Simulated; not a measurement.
Computed with an electronic-structure code on PBE0-D4/def2-TZVP structures; ΔE is electronic, products minus reactants. CCSD(T)/CBS adds triple-zeta CCSD(T) − MP2 to the extrapolated MP2 energy (def2 sets, frozen cores). This one scheme is used for every species. Functionals use def2-TZVPP. B3LYP here is the variant with VWN-RPA as its local correlation; programs differ in this. Each species was taken in one conformer, which may not be the lowest. Close contacts that the SMILES don't draw, and that count in the energies: H···Al 2.01 Å in `[AlH2][S][AlH][SiH3]`.

`CO[CH2][AlH][SiH3]` + `[AlH2][SH]` → `[AlH2][S][AlH][SiH3]` + `COC`  (ligand exchange at the Al–C bond)

`CO[CH2][AlH][SiH3]`:

Cartesian coordinates in Å:
```
C 1.394 0.900 0.969
O 1.360 -0.493 0.972
C 0.090 -0.991 1.359
Al -1.323 -0.786 -0.024
Si -0.819 0.193 -2.222
H 2.377 1.214 0.618
H 1.220 1.313 1.973
H 0.630 1.325 0.293
H -0.208 -0.579 2.338
H 0.219 -2.068 1.531
H -2.781 -1.335 0.312
H -1.352 1.588 -2.278
H -1.450 -0.555 -3.348
H 0.644 0.275 -2.493
```

`[AlH2][SH]`:

Z-matrix (Å, degrees):
```
Al
S 1 2.181
H 1 1.579 2 116.5
H 1 1.581 2 118.9 3 -180.0
H 2 1.344 1 93.7 3 180.0
```

`[AlH2][S][AlH][SiH3]`:

```xyz
10

Al    0.683    0.177   -1.582
S    -1.337    1.137   -1.645
Al   -1.428    1.046    0.502
Si    0.147   -0.711    1.200
H     1.801    1.003   -0.812
H     1.010   -0.916   -2.676
H    -2.428    1.844    1.427
H     1.365   -0.408    1.992
H     0.680   -1.225   -0.146
H    -0.492   -1.945    1.739
```

`COC`:

```xyz
9

C    -0.722    0.192   -0.889
O    -0.123   -0.812   -0.121
C     0.708   -0.287    0.875
H    -1.349    0.853   -0.272
H    -1.350   -0.292   -1.637
H     0.028    0.812   -1.401
H     0.148    0.350    1.574
H     1.136   -1.125    1.425
H     1.525    0.311    0.445
```

```tsv
level	ΔE (kJ/mol)	difference from CCSD(T)/CBS
PBE-D4	-154.5	2.5
r2SCAN-D4	-160.5	-3.5
PBE0-D4	-160.8	-3.8
B3LYP-D4	-146.3	10.7
ωB97X-V	-151.3	5.7
ωB97M-V	-153.5	3.5
B2PLYP	-148.4	8.6
PBE	-151.5	5.5
r2SCAN	-160.4	-3.4
PBE0	-158.3	-1.3
B3LYP	-140.8	16.2
HF/def2-TZVPP	-145.2	11.8
MP2/def2-TZVPP	-160.5	-3.5
SCS-MP2/def2-TZVPP	-154.4	2.6
CCSD/def2-TZVPP	-150.3	6.7
CCSD(T)/def2-TZVPP	-153.3	3.7
HF/def2-QZVPP	-145.2	11.8
MP2/def2-QZVPP	-162.6	-5.6
SCS-MP2/def2-QZVPP	-156.5	0.5
HF/CBS(def2)	-145.2	11.8
MP2/CBS(def2)	-164.3	-7.3
CCSD/CBS(def2)	-154.1	2.9
CCSD(T)/CBS	-157.0	0
```

Largest T1 diagnostic among the species: 0.013.

The D4 term adds −5.6 kJ/mol with B3LYP and −2.5 kJ/mol with PBE0; it sums over pairs of atoms, weighted by their polarisabilities, and B3LYP, whose exchange is more repulsive, gets the larger term. In def2-TZVPP, CCSD(T) changes the Hartree–Fock value by −8.0 kJ/mol (the triples alone add −2.9 kJ/mol) and MP2 changes it by −15.3 kJ/mol. From PBE to PBE0 (25 % exact exchange), in def2-TZVPP and without D4, ΔE moves by −6.9 kJ/mol.

CCSD(T)/CBS has its own doubt, a few kJ/mol and more with outer-core shells, so smaller differences from it don't rank the levels.

Wall-clock times of runs on species here (5 to 14 atoms): PBE-D4/def2-TZVPP single point (4 runs), 1.1 to 6 s each; B3LYP-D4/def2-TZVPP single point (4 runs), 1.3 to 13 s each; B97M-V/def2-TZVPP single point (3 runs), 3.7 to 20 s each; PBE0-D4/def2-TZVP vibrational analysis (3 runs), 32 s to 4.4 min each; PBE0-D4/def2-TZVP relaxation (4 runs), 6 s to 2.3 min each; CCSD(T)/def2-TZVPP single point (4 runs), 5.5 s to 18 min each. They ran on 2 to 4 threads of Arm Neoverse V1 or Arm Neoverse V2 (where recorded). Some hosts were shared with other jobs. The program was a development build.
